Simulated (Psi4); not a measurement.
C2H3O3, charge -1, singlet, at a GFN2-xTB geometry (a state made from the parent by changing its charge) (a gas-phase anion, which may not be bound at this level); MP2/6-311G** in Psi4.

Here is a job for Psi4.
```
memory 2 GB

molecule {
-1 1
  C    -1.76589659   -0.11200047   -0.02743657
  O    -0.53735807   -0.74233537   -0.16976307
  C     0.66761693    0.10054869    0.02363803
  O     1.68793855   -0.54610880   -0.12263381
  O     0.45977678    1.27447752    0.29095665
  H    -1.60536946    0.94715191    0.21412266
  H    -2.34484808   -0.58188131    0.78119396
  H    -2.34296257   -0.18482680   -0.96100357
}

set basis 6-311g**

energy('mp2')
print_variables()
```

What the program printed (banner, timings and long lists left out):

```
    SCF Algorithm Type (re)set to DF.

   => Loading Basis Set <=

    Name: 6-311G**
    Role: ORBITAL
    Keyword: BASIS

         ---------------------------------------------------------
                                   SCF
               by Justin Turney, Rob Parrish, Andy Simmonett
                          and Daniel G. A. Smith
                              RHF Reference
         ---------------------------------------------------------

  ==> Geometry <==

    Molecular point group: c1
    Full point group: C1

    Geometry (in Angstrom), charge = -1, multiplicity = 1:

       Center              X                  Y                   Z               Mass
    ------------   -----------------  -----------------  -----------------  -----------------
         C           -1.849030766499    -0.109614585383    -0.026982789259    12.000000000000
         O           -0.620492246499    -0.739949485383    -0.169309289259    15.994914619570
         C            0.584482753501     0.102934574617     0.024091810741    12.000000000000
         O            1.604804373501    -0.543722915383    -0.122180029259    15.994914619570
         O            0.376642603501     1.276863404617     0.291410430741    15.994914619570
         H           -1.688503636499     0.949537794617     0.214576440741     1.007825032230
         H           -2.427982256499    -0.579495425383     0.781647740741     1.007825032230
         H           -2.426096746499    -0.182440915383    -0.960549789259     1.007825032230

  Running in c1 symmetry.

  Rotational constants: A =      0.37918  B =      0.15129  C =      0.11042 [cm^-1]
  Rotational constants: A =  11367.40951  B =   4535.67063  C =   3310.40253 [MHz]
  Nuclear repulsion =  173.649828598740868

  Charge       = -1
  Multiplicity = 1
  Electrons    = 40
  Nalpha       = 20
  Nbeta        = 20

  ==> Algorithm <==

  SCF Algorithm Type is DF.
  DIIS enabled.
  MOM disabled.
  Fractional occupation disabled.
  Guess Type is SAD.
  Energy threshold   = 1.00e-08
  Density threshold  = 1.00e-08
  Integral threshold = 1.00e-12

  ==> Primary Basis <==

  Basis Set: 6-311G**
    Blend: 6-311G**
    Number of shells: 52
    Number of basis functions: 108
    Number of Cartesian functions: 113
    Spherical Harmonics?: true
    Max angular momentum: 2

   => Loading Basis Set <=

    Name: (6-311G** AUX)
    Role: JKFIT
    Keyword: DF_BASIS_SCF

  ==> Integral Setup <==

  SCF_SUBTYPE=INCORE selected. In-core MEM_DF algorithm will be used.
  Using in-core AOs.

  ==> MemDFJK: Density-Fitted J/K Matrices <==

    J tasked:                   Yes
    K tasked:                   Yes
    wK tasked:                   No
    Algorithm:                 Core
    Schwarz Cutoff:           1E-12
    Mask sparsity (%):       3.0693
    Fitting Condition:        1E-10

   => Auxiliary Basis Set <=

  Basis Set: (6-311G** AUX)
    Blend: CC-PVTZ-JKFIT
    Number of shells: 155
    Number of basis functions: 485
    Number of Cartesian functions: 585
    Spherical Harmonics?: true
    Max angular momentum: 4

  Minimum eigenvalue in the overlap matrix is 7.9844408304E-03.
  Reciprocal condition number of the overlap matrix is 1.3717361482E-03.
    Using symmetric orthogonalization.

  ==> Pre-Iterations <==

  SCF Guess: Superposition of Atomic Densities via on-the-fly atomic UHF (no occupation information).

   -------------------------
    Irrep   Nso     Nmo
   -------------------------
     A        108     108
   -------------------------
    Total     108     108
   -------------------------

  ==> Iterations <==

                           Total Energy        Delta E     RMS |[F,P]|

   @DF-RHF iter SAD:  -300.98372022165245   -3.00984e+02   0.00000e+00
   @DF-RHF iter   1:  -302.00282823534843   -1.01911e+00   6.32940e-03 ADIIS/DIIS
   @DF-RHF iter   2:  -302.12388608061082   -1.21058e-01   3.93574e-03 ADIIS/DIIS
   @DF-RHF iter   3:  -302.17979664622760   -5.59106e-02   4.31955e-04 ADIIS/DIIS
   @DF-RHF iter   4:  -302.18114444210869   -1.34780e-03   1.48089e-04 ADIIS/DIIS
   @DF-RHF iter   5:  -302.18130104889053   -1.56607e-04   4.68249e-05 DIIS
   @DF-RHF iter   6:  -302.18131675928652   -1.57104e-05   1.51924e-05 DIIS
   @DF-RHF iter   7:  -302.18131881818732   -2.05890e-06   3.83263e-06 DIIS
   @DF-RHF iter   8:  -302.18131902857658   -2.10389e-07   9.86148e-07 DIIS
   @DF-RHF iter   9:  -302.18131904357068   -1.49941e-08   3.26546e-07 DIIS
   @DF-RHF iter  10:  -302.18131904471124   -1.14056e-09   1.24661e-07 DIIS
   @DF-RHF iter  11:  -302.18131904484699   -1.35742e-10   4.31586e-08 DIIS
   @DF-RHF iter  12:  -302.18131904486080   -1.38130e-11   1.33879e-08 DIIS
   @DF-RHF iter  13:  -302.18131904486239   -1.59162e-12   2.64374e-09 DIIS
  Energy and wave function converged.

  ==> Post-Iterations <==

    Orbital Energies [Eh]
    ---------------------

    Doubly Occupied:

[...]
    Virtual:

[...]
     108A     51.960918

    Final Occupation by Irrep:
              A
    DOCC [    20 ]
    NA   [    20 ]
    NB   [    20 ]

  @DF-RHF Final Energy:  -302.18131904486239

   => Energetics <=

    Nuclear Repulsion Energy =            173.6498285987408678
    One-Electron Energy =                -769.1434753935743629
    Two-Electron Energy =                 293.3123277499710753
    Total Energy =                       -302.1813190448623914

Computation Completed

Properties will be evaluated at   0.000000,   0.000000,   0.000000 [a0]

Properties computed using the SCF density matrix

 Multipole Moments:

 ------------------------------------------------------------------------------------
     Multipole            Electronic (a.u.)      Nuclear  (a.u.)        Total (a.u.)
 ------------------------------------------------------------------------------------

 L = 1.  Multiply by 2.5417464519 to convert [e a0] to [Debye]
 Dipole X            :          4.5325327           -6.1269322           -1.5943994
 Dipole Y            :         -0.2262571            0.1758379           -0.0504192
 Dipole Z            :         -0.0466596            0.0334433           -0.0132163
 Magnitude           :                                                    1.5952512

 ------------------------------------------------------------------------------------

  //>>>>>>>>>>>>>>>>>>>>>>>>>>>>>>>>>>>//
  //               DFMP2               //
  //<<<<<<<<<<<<<<<<<<<<<<<<<<<<<<<<<<<//

   => Loading Basis Set <=

    Name: (6-311G** AUX)
    Role: RIFIT
    Keyword: DF_BASIS_MP2

	 --------------------------------------------------------
	                          DF-MP2
	      2nd-Order Density-Fitted Moller-Plesset Theory

	        Rob Parrish, Justin Turney, Andy Simmonett,
	           Ed Hohenstein, and C. David Sherrill
	 --------------------------------------------------------

   => Auxiliary Basis Set <=

  Basis Set: (6-311G** AUX)
    Blend: CC-PVTZ-RI
    Number of shells: 145
    Number of basis functions: 495
    Number of Cartesian functions: 610
    Spherical Harmonics?: true
    Max angular momentum: 4

	 --------------------------------------------------------
	                 NBF =   108, NAUX =   495
	 --------------------------------------------------------
	   CLASS    FOCC     OCC    AOCC    AVIR     VIR    FVIR
	   PAIRS       0      20      20      88      88       0
	 --------------------------------------------------------

	-----------------------------------------------------------
	 ==================> DF-MP2 Energies <====================
	-----------------------------------------------------------
	 Reference Energy          =    -302.1813190448623914 [Eh]
	 Singles Energy            =      -0.0000000000000000 [Eh]
	 Same-Spin Energy          =      -0.2448315795023430 [Eh]
	 Opposite-Spin Energy      =      -0.7223414895214394 [Eh]
	 Correlation Energy        =      -0.9671730690237824 [Eh]
	 Total Energy              =    -303.1484921138861637 [Eh]
	-----------------------------------------------------------
	 ================> DF-SCS-MP2 Energies <==================
	-----------------------------------------------------------
	 SCS Same-Spin Scale       =       0.3333333333333333 [-]
	 SCS Opposite-Spin Scale   =       1.2000000000000000 [-]
	 SCS Same-Spin Energy      =      -0.0816105265007810 [Eh]
	 SCS Opposite-Spin Energy  =      -0.8668097874257272 [Eh]
	 SCS Correlation Energy    =      -0.9484203139265083 [Eh]
	 SCS Total Energy          =    -303.1297393587889246 [Eh]
	-----------------------------------------------------------

  Variable Map:
  ----------------------------------------------------------------------------
[...]
  Array Variable Map:
  ----------------------------------------------------------------------------
[...]
[...]
```
